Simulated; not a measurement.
Results of a calculation; reference values are marked as such.
Mc I, configuration [Rn] 5f14 6d10 7s2 7p3 (a chosen configuration; the ground configuration is not known).

Code: a radial shooting solver on a logarithmic mesh with Libxc functionals. Model: scalar-relativistic Kohn-Sham, SOGGA, spin-polarised, spherical densities, finite nucleus; open shells are filled with parallel spins first (spin-orbit coupling, left out, can overturn this in heavy ions); Fermi nuclear charge, rms radius 6.1 fm (estimated from 0.836 A^(1/3) + 0.57 fm).

Energy parts (hartree):
part                        energy
total                  -50414.4914
kinetic                 68401.9542
electron-nucleus      -135863.1150
Hartree                 17753.4108
exchange-correlation     -706.7415

Orbitals (lengths in bohr, moments of r in powers of bohr; <r^-3> diverges for s and p1/2; r(max) is where P^2 peaks):
| orbital | occ. | eigenvalue (hartree) | <r^2> | r(max) | <r^-3> | <1/r> |
|---|---|---|---|---|---|---|
| 1s up | 1 | -7599.310 | 0.0001276 | 0.004879 | - | 201.2 |
| 1s down | 1 | -7599.309 | 0.0001276 | 0.004879 | - | 201.2 |
| 2s up | 1 | -1568.469 | 0.001847 | 0.03247 | - | 47.46 |
| 2s down | 1 | -1568.469 | 0.001847 | 0.03247 | - | 47.46 |
| 2p up | 3 | -1154.485 | 0.001989 | 0.03070 | 132400 | 32.56 |
| 2p down | 3 | -1154.484 | 0.001989 | 0.03070 | 132400 | 32.56 |
| 3s up | 1 | -423.3330 | 0.01210 | 0.09461 | - | 16.76 |
| 3s down | 1 | -423.3325 | 0.01210 | 0.09461 | - | 16.76 |
| 3p up | 3 | -313.3392 | 0.01491 | 0.1042 | 35250 | 12.76 |
| 3p down | 3 | -313.3387 | 0.01491 | 0.1042 | 35250 | 12.76 |
| 3d up | 5 | -250.3004 | 0.01282 | 0.08664 | 2963 | 11.41 |
| 3d down | 5 | -250.3000 | 0.01282 | 0.08664 | 2963 | 11.41 |
| 4s up | 1 | -122.7304 | 0.05400 | 0.2100 | - | 7.303 |
| 4s down | 1 | -122.7299 | 0.05400 | 0.2100 | - | 7.303 |
| 4p up | 3 | -87.18880 | 0.06978 | 0.2377 | 10360 | 5.821 |
| 4p down | 3 | -87.18820 | 0.06978 | 0.2377 | 10360 | 5.821 |
| 4d up | 5 | -63.24307 | 0.07541 | 0.2407 | 823.9 | 5.188 |
| 4d down | 5 | -63.24246 | 0.07541 | 0.2407 | 824.0 | 5.188 |
| 4f up | 7 | -41.51825 | 0.06766 | 0.2023 | 193.4 | 4.818 |
| 4f down | 7 | -41.51767 | 0.06766 | 0.2023 | 193.4 | 4.818 |
| 5s up | 1 | -32.84233 | 0.2060 | 0.4170 | - | 3.472 |
| 5s down | 1 | -32.84127 | 0.2060 | 0.4170 | - | 3.472 |
| 5p up | 3 | -20.91895 | 0.2809 | 0.4818 | 3025 | 2.797 |
| 5p down | 3 | -20.91794 | 0.2809 | 0.4818 | 3025 | 2.797 |
| 5d up | 5 | -12.10182 | 0.3578 | 0.5290 | 214.7 | 2.394 |
| 5d down | 5 | -12.10052 | 0.3577 | 0.5290 | 214.7 | 2.394 |
| 6s up | 1 | -6.47651 | 0.8258 | 0.8168 | - | 1.605 |
| 6s down | 1 | -6.47374 | 0.8259 | 0.8168 | - | 1.605 |
| 5f up | 7 | -4.10114 | 0.4975 | 0.5769 | 38.19 | 1.973 |
| 5f down | 7 | -4.09938 | 0.4974 | 0.5769 | 38.20 | 1.973 |
| 6p up | 3 | -3.14663 | 1.297 | 0.9939 | 651.4 | 1.230 |
| 6p down | 3 | -3.14418 | 1.294 | 0.9941 | 651.7 | 1.230 |
| 6d up | 5 | -0.79390 | 2.504 | 1.254 | 29.47 | 0.8771 |
| 6d down | 5 | -0.78097 | 2.433 | 1.251 | 30.13 | 0.8863 |
| 7s up | 1 | -0.68811 | 4.820 | 1.817 | - | 0.6200 |
| 7s down | 1 | -0.64636 | 4.642 | 1.795 | - | 0.6338 |
| 7p up | 3 | -0.17477 | 11.94 | 2.662 | 52.71 | 0.3873 |
| 7p down | 0 | -0.10610 | 12.21 | 2.615 | 54.80 | 0.3892 |

The highest occupied level is 7p up at -4.756 eV. The density falls to 0.001 e/bohr^3 at r = 4.88 bohr. Summed over all electrons, <r^2> = 94.51 bohr^2, which gives a Langevin (diamagnetic) susceptibility term of -74.9 x 10^-6 cm^3/mol. Spin moment in Bohr magnetons: 3. The electron density at the nucleus is 5.375e+07 e/bohr^3 (large components only). The spin density at the nucleus is -192.6 e/bohr^3 (1s -4.7, 2s 2.2, 3s 1.1, 4s 0.1, 5s 0.9, 6s 2.5, 7s -194.7).

Cost: the calculation behind this took 0.52 s on one thread (processor not recorded).
